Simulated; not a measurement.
Reactions of ClGaGeH4, SMILES `[Cl][GaH][GeH3]`.

Isolated molecules relaxed with PBE0-D4/def2-TZVP; ΔE leaves out vibrations. CBS: MP2 limit from def2 TZ/QZ plus the TZ coupled-cluster correction, frozen cores. DFT in def2-TZVPP. def2 core potentials past Kr. For Br, Ga, Ge, Se, Sn outer-core shells are correlated without core-valence functions, which leaves a few kJ/mol of doubt a bond. Scalar relativity is left out up to krypton. One conformer a species, not always the lowest.

| reaction | r2SCAN-D4 (kJ/mol) | ωB97M-V (kJ/mol) | CCSD(T)/CBS(def2) (kJ/mol) |
| --- | --- | --- | --- |
| `[Cl][GaH][GeH3]` + `NBS` → `NB[S][GeH3]` + `[Cl][GaH2]` | -2 | -4 | -2 |
| `[Cl][GaH][GeH3]` + `[SnH4]` → `[GeH3][SnH3]` + `[Cl][GaH2]` | -4 | -5 | -8 |
| `[Cl][GaH][GeH3]` + `[NH2][GeH2][F]` → `[F][GeH2][NH][GeH3]` + `[Cl][GaH2]` | 40 | 34 | 34 |
| `[Cl][GaH][GeH3]` + `OPO` → `O[P](O)[GeH3]` + `[Cl][GaH2]` | 33 | 36 | 40 |
| `[Cl][GaH][GeH3]` + `F[SiH](F)S` → `F[SiH](F)[S][GeH3]` + `[Cl][GaH2]` | -12 | -14 | -11 |
| `[Cl][GaH][GeH3]` + `N=C1CC1Cl` → `N=C1C[CH]1[GeH3]` + `[Cl][GaH][Cl]` | -140 | -140 | -145 |
| `[Cl][GaH][GeH3]` + `C[SiH2]C(F)Br` → `C[SiH2][GaH][Cl]` + `F[CH]([GeH3])Br` | 41 | 43 | 39 |
| `[Cl][GaH][GeH3]` + `[SiH3][SeH]` → `[SiH3][Se][GeH3]` + `[Cl][GaH2]` | -20 | -22 | -21 |
| `[Cl][GaH][GeH3]` + `[SiH3]S` → `[SH][GeH3]` + `[SiH3][GaH][Cl]` | 31 | 32 | 32 |
| `[Cl][GaH][GeH3]` + `C=CCOB(O)O` → `C=C[CH2][GaH][Cl]` + `OB(O)[O][GeH3]` | -72 | -70 | -76 |

Largest T1 diagnostic: 0.014, for `O[P](O)[GeH3]`.

Wall times of runs on species here (4 to 14 atoms): PBE0-D4/def2-TZVPP single point (26 runs), 0.6 to 6.5 s each on 2 to 4 threads, plus one NVIDIA H100 GPU for one of the runs; PBE0-D4/def2-TZVP vibrational analysis (21 runs), 6 s to 4.2 min each on 2 to 4 threads, plus one NVIDIA H100 GPU for one of the runs. They ran on various AMD EPYC, Arm Neoverse and Intel Xeon processors (where recorded). Some hosts and some GPUs were shared with other jobs. The program was a development build.
